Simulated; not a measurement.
Species: the oxygen ion O4+. Configuration: [He] 2s2 (the NIST ground configuration).

Calculated with a radial shooting solver on a logarithmic mesh with Libxc functionals: non-relativistic Kohn-Sham, r2SCAN, spin-unpolarised, spherical densities, point nucleus; meta-GGA in the generalised Kohn-Sham scheme.

Energy parts (Ry):
part                      energy
total                 -136.66666
kinetic                136.48637
electron-nucleus      -294.77768
Hartree                 33.68051
exchange-correlation   -12.05585

Orbitals (lengths in bohr, moments of r in powers of bohr; r(90%) holds 90 % of the orbital's charge):
orbital  occ.  eigenvalue (Ry)  <1/r>     <r>  r(90%)
1s          2        -45.96609  7.658  0.1982   0.354
2s          2         -7.57923  1.554  0.9340    1.44
2p          0         -6.48320  1.476  0.8627    1.40

The highest occupied level is 2s at -103.12 eV. The electron density at the nucleus is 322.1 e/bohr^3. Virial ratio -V/T = 2.00132. Summed over all electrons, <r^2> = 2.150 bohr^2, which gives a Langevin (diamagnetic) susceptibility term of -1.7 x 10^-6 cm^3/mol.

The run behind this needed 0.05 s of wall time on one thread (processor not recorded).
